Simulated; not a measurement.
`O=C[SiH](O)CO` + H–F → `OC[SiH](O)F` + `C=O`  (ligand exchange at the Si–C bond)

Gas-phase electronic energies from the program, PBE0-D4/def2-TZVP geometries. CBS: MP2 limit from def2 TZ/QZ plus the TZ coupled-cluster correction, frozen cores. This one scheme is used for every species. DFT in def2-TZVPP. B3LYP here is the variant with VWN-RPA as its local correlation; programs differ in this. Each species was taken in one conformer, which may not be the lowest.

`O=C[SiH](O)CO`:

```xyz
12

O     0.212   -2.564   -0.318
C    -0.486   -1.756    0.253
Si   -0.580    0.015   -0.491
O     0.512   -0.052   -1.719
C     0.009    1.329    0.715
O     1.375    1.125    1.041
H    -1.037   -2.070    1.169
H    -1.971    0.278   -0.956
H     0.827   -0.951   -1.873
H    -0.558    1.274    1.650
H    -0.168    2.337    0.310
H     1.865    1.035    0.218
```

H–F:

```xyz
2

F     0.334    0.034    0.314
H    -0.334   -0.034   -0.314
```

`OC[SiH](O)F`:

```xyz
10

O    -0.494   -1.470   -0.680
C    -0.150   -0.121   -1.017
Si    0.386    0.749    0.555
O    -0.773    0.591    1.690
F     1.718   -0.016    1.017
H     0.317   -1.936   -0.455
H    -1.058    0.338   -1.417
H     0.600   -0.081   -1.817
H     0.709    2.186    0.445
H    -1.255   -0.240    1.680
```

`C=O`:

Z-matrix (Å, degrees):
```
C
O 1 1.195
H 1 1.109 2 122.0
H 1 1.109 2 122.0 3 -180.0
```

| level | ΔE (kcal/mol) |
| --- | --- |
| r2SCAN-D4 | -39.6 |
| B3LYP-D4 | -39.6 |
| r2SCAN | -40.0 |
| PBE0 | -38.1 |
| HF/def2-TZVPP | -46.4 |
| HF/CBS(def2) | -46.9 |
| MP2/CBS(def2) | -39.6 |
| CCSD/CBS(def2) | -40.4 |

Problem. What does CCSD(T)/CBS give? (Best estimate.)

Solution. The calculation gave: -39.3 kcal/mol. The listed levels differ from it by -0.3, -0.3, -0.7, 1.2, -7.1, -7.6, -0.3, -1.1 kcal/mol.

Largest T1 diagnostic among the species: 0.015.

In def2-TZVPP, CCSD(T) changes the Hartree–Fock value by +6.7 kcal/mol (the triples alone add +1.1 kcal/mol) and MP2 changes it by +6.4 kcal/mol. The D4 term adds +1.7 kcal/mol with B3LYP and +1.0 kcal/mol with PBE0; it sums over pairs of atoms, weighted by their polarisabilities, and B3LYP, whose exchange is more repulsive, gets the larger term.

CCSD(T)/CBS has its own doubt, a few kJ/mol and more with outer-core shells, so smaller differences from it don't rank the levels.

Wall times of runs on species here (2 to 12 atoms): PBE0-D4/def2-TZVPP single point (4 runs), 0.15 to 9.5 s each; B3LYP-D4/def2-TZVPP single point (4 runs), 0.25 to 13 s each; r2SCAN-D4/def2-TZVPP single point (4 runs), 0.5 to 11 s each; PBE0-D4/def2-TZVP vibrational analysis (3 runs), 1.2 to 91 s each; PBE0-D4/def2-TZVP relaxation (4 runs), 0.76 s to 3.4 min each; CCSD(T)/def2-TZVPP single point (4 runs), 0.25 s to 6.7 min each. They ran on 2 to 4 threads of Arm Neoverse V1 or Intel Xeon at 2.5 GHz (where recorded). Some hosts were shared, so the times are rough. The program was a development build.
